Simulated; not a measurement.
Values are calculated unless marked as measured or tabulated.
Question: Coulomb parameter of the 4f shell of the dysprosium ion Dy+ in the model configuration [Xe] 4f8.5 5d1.5 6s1, as a second difference U = [E(n + 0.25) + E(n - 0.25) - 2 E(n)] / (0.25)^2 with all orbitals relaxed. "Bare": the charge of the atom changes with n. "Screened": the 5d shell takes up the change at fixed total charge, which measures U(4f,4f) + U(5d,5d) - 2 U(4f,5d). Code: a radial shooting solver on a logarithmic mesh with Libxc functionals. Model: Dirac Kohn-Sham, PBEsol, spin-unpolarised, spherical densities, finite nucleus; open shells are shared between the two j in proportion to 2j + 1; Fermi nuclear charge, rms radius 5.2218 fm. Estimate both.

Answer: U(bare) = 16.290 eV, U(screened by 5d) = 5.541 eV, against the Slater integral F0(4f,4f) = 31.767 eV with frozen orbitals.

Run times: 5 timed runs behind this took 0.16 to 0.18 s of wall time each (median 0.16 s), on one thread (processor not recorded).
